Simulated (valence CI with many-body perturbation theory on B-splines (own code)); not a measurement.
# Sensitivity of CI+MBPT for Ts LXXXVI

Computed by valence CI with perturbative core correlation (CI+MBPT): four valence electrons over a frozen Dirac-Fock core [Ar] 3d10, a basis of 6 s, 6 p, 5 d, 3 f, 1 g functions for each j, with the one-electron correlation potential Σ1 (screened to all orders), the two-electron term Σ2, the three-electron term Σ3, Breit, model QED; selected single and double excitations, second order for the rest, scaled by the run's own slope (own B-spline code, finite nucleus).

No measured spectrum was set against this ion. As an estimate, large intervals hold to a few tenths of a per cent, small ones and those within an open d or f shell to about a per cent. The start configuration was taken from a lighter ion of the sequence.

The reference run has the lowest level (4s^2 4p1/2^2) J=0 and an ionisation energy of 8768.06 eV. Its largest variational space holds 9992 state functions.

Levels are named by their leading jj configuration (3d3/2^4 stands for four electrons in 3d with j = 3/2), which in mixed levels can hold well under half, so a name can repeat and another be missing.

Changed runs:
A. three-electron term on → off
B. hole-hole ladder in Σ2 on → off
C. highest l with Σ1, explicit Σ2 and valence Breit (higher l get mean screening factors) 3 → 1; orbitals per symmetry with explicit Σ2 and valence Breit (the others get mean screening factors) 5 → 4
D. highest l in the core sums 6 → 1 (bad on purpose)

Excitation energies of the reference run in cm⁻¹, and shifts in cm⁻¹:

```csv
Level,Reference,A,B,C,D
(4s^2 4p1/2 4p3/2) J=1,10013700,-371,-237,-65,-8936
(4s^2 4p1/2 4p3/2) J=2,10069500,-214,-216,-16,-8609
(4s 4p1/2^2 4p3/2) J=2,11796700,-778,-192,+17,-6158
(4s 4p1/2^2 4p3/2) J=1,12001200,-421,-130,-549,-846
(4s^2 4p1/2 4d3/2) J=2,12552500,-429,-280,+2008,-3349
(4s^2 4p1/2 4d3/2) J=1,12851300,+55,-148,+866,+7675
(4s 4p1/2^2 4d3/2) J=1,14355500,-706,-220,-735,+43
(4s^2 4p1/2 4d5/2) J=2,14414000,-288,-272,-2263,+180
(4s 4p1/2^2 4d3/2) J=2,14422000,-500,-180,+1471,+384
(4s^2 4p1/2 4d5/2) J=3,14437000,-148,-246,+1033,-744
(4s 4p1/2^2 4d5/2) J=3,16179100,-710,-231,+1470,+1793
(4s 4p1/2^2 4d5/2) J=2,16301500,-293,-163,-1702,+3541
Ionisation energy (eV),8768.06,+0.23,-0.06,-0.015,-2.98
```

Run times: 5 timed runs behind this took 22 to 43 s of wall time each (median 41 s), on one thread of Arm Neoverse N1. The hosts were shared, so the times are rough.
